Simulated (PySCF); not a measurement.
# Rf⁹³⁺: ionisation energy

Rf⁹³⁺ [Ne] 3s1 (2S) → Rf⁹⁴⁺ [Ne] (1S), as a difference of total energies. Computed with PySCF 2.14 in an uncontracted even-tempered set (16 s from 39 bohr⁻², ratio 2.5; 13 p from 51 bohr⁻², ratio 2.5; 4 d from 180 bohr⁻², ratio 2.7; 4 f from 270 bohr⁻², ratio 2.7), with scalar relativity by spin-free X2C-1e. Correlated levels: outer shells: 1s2 frozen; virtual orbitals above 40 to 60 times the deepest correlated orbital energy dropped. The calculations carry no spin-orbit coupling.

```
                method  ionisation energy (eV)
                   UHF                 16695.3
                   LDA                 16699.7
                  PBE0                 16707.6
                r2SCAN                 16695.0
                  BP86                 16710.7
    MP2 (outer shells)                 16696.3
SCS-MP2 (outer shells)                 16696.1
```

Task: Estimate what PBE gives.

Result: 16711.6 eV, closest to BP86 among the rows shown.

Task: Estimate what B3LYP gives.

Result: 16707.8 eV, closest to PBE0 among the rows shown.

Breit and QED terms and the two-electron picture change are absent.

For comparison: 16700 ± 400 eV (theoretical estimate listed by NIST; NIST Atomic Spectra Database, ionization energies).
